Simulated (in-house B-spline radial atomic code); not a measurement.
**Solving the quasi-particle equation for 7s up of the oganesson ion Og⁷⁺**

Configuration [Rn] 5f14 6d10 7s1, highest spin, start Hartree-Fock, empty levels kept to 213.33 hartree. Computed with a B-spline radial code for spherical atoms: all electrons, scalar-relativistic (spin-free one-electron X2C), finite nucleus, each spin shell either full or empty, empty states to l = 9 with an (l + 1/2)⁻⁴ tail; G0W0 by contour deformation at full frequency.

The configuration is carried over from the isoelectronic series.

Without the two-electron picture change, the correlation of inner shells comes somewhat too large for so heavy an element.

At the mean-field level ε = -106.102 eV the matrix elements are Σx = -29.146 eV, v_xc = -29.146 eV and Σc(ε) = -1.893 eV, and the slope of the correlation self-energy is dΣc/dω = -0.0204. The quasi-particle energy solves E = ε + Σx − v_xc + Σc(E).

(1) What does the linearised equation give?

(2) How does that compare with the full solution and with static screening?

Answers

(1) Z = 1/(1 − dΣc/dω) = 1/1.0204 = 0.9800. The first-order shift is Σx − v_xc + Σc(ε) = -29.146 − (-29.146) + (-1.893) = -1.893 eV, so E ≈ ε + Z × shift = -106.102 + 0.9800 × (-1.893) = -107.957 eV.

(2) Solving the equation at full frequency dependence gives E = -107.957 eV, where Σc = -1.855 eV and the weight is 0.980; the linearised value is off by 0 meV. Leaving Z out would give -107.995 eV. Static COHSEX puts -3.691 eV in place of Σc and gives -109.793 eV, 1.84 eV deeper.

Timing: the run behind this took 8.9 s of wall time on one thread of Arm Neoverse N1. The host was shared with other jobs.
